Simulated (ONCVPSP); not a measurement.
## Varying the ONCV potential for U (Z = 92)

Base potential:

U (Z = 92), optimised norm-conserving Vanderbilt (ONCV), made with ONCVPSP 4.0.1 (LDA (Perdew-Zunger), scalar-relativistic). Core [Xe] 4f14 5d10, reference 5f3 6s2 6p6 6d1.5 7s1.5. Waves: 6s+7s: rc 2.60 bohr, ncon 3, nbas 7, qcut 5.7 1/bohr, 2 projectors; 6p: rc 2.70 bohr, ncon 4, nbas 7, qcut 5.8 1/bohr, 1 projector; 6d: rc 4.00 bohr, ncon 4, nbas 8, qcut 3.2 1/bohr, 1 projector; 5f: rc 1.40 bohr, ncon 3, nbas 8, qcut 8.5 1/bohr, 2 projectors, debl 2.3 Ha. Local part: polynomial inside 1.00 bohr (lpopt 5, dvloc0 4 Ha). Core correction: polynomial model core, fcfact 0.7.

All-electron outer shells of the reference configuration (LDA (Perdew-Zunger), scalar-relativistic, ld1.x):

```tsv
shell	level (eV)	outermost node (bohr)	outermost maximum (bohr)
5d	-98.58	0.43	0.80
6s	-47.64	0.78	1.35
6p	-22.96	0.89	1.61
7s	-4.25	1.75	3.46
5f	-3.07	0.44	1.07
6d	-2.24	1.07	2.44
```

Cutoffs, loose and tight: the cutoffs (Ha) at which the residual kinetic energy of the hardest occupied pseudo-wave falls to 1 and 0.1 mHa per electron. They do not see the model core or the augmentation charge, which bear on the density cutoff. Test errors are all-electron minus pseudo excitation energies from the reference, over the configurations 5f3 6s2 6p6 6d1 7s2; 5f3 6s2 6p6 6d1 7s1; 5f3 6s2 6p6 6d1 7s0; 5f4 6s2 6p6 6d0 7s2. A dash means not determined; rows that change the core or the reference have their own tests.

A true bound ghost makes a file unfit for plane-wave use even where its test errors are small: the radial tests pick states by their node count and pass the ghost by.

```csv
change,outcome,"cutoff, loose","cutoff, tight",bound ghosts,GHOST(+) flags above zero,largest test error (meV)
base,generated,46 Ha,153 Ha,"s, p, d",none,-110
s: nbas 8,generated,46 Ha,153 Ha,"s, p, d",none,-110
"d: ncon 5, nbas 9",generated,46 Ha,153 Ha,"s, p, d",none,-97
"local potential polynomial inside 1.00 bohr (lpopt 5, dvloc0 1 Ha)",generated,46 Ha,153 Ha,"s, p, d",none,-104
"core correction Teter function fitted to the true core (icmod 2), fcfact 0.4",generated,46 Ha,153 Ha,"s, p, d",none,-108
d: nproj 3,generated,46 Ha,153 Ha,"s, p, d",none,-110
```

Problem. What comes out with this change to the base: f: rc 1.36?

Solution. outcome: generated; cutoff, loose: 58 Ha; cutoff, tight: 184 Ha; bound ghosts: s, p, d; GHOST(+) flags above zero: none; largest test error (meV): -112.

Run times: 7 timed runs behind this took 6.4 to 9.2 s of wall time each (median 7.6 s), on one thread (processor not recorded).
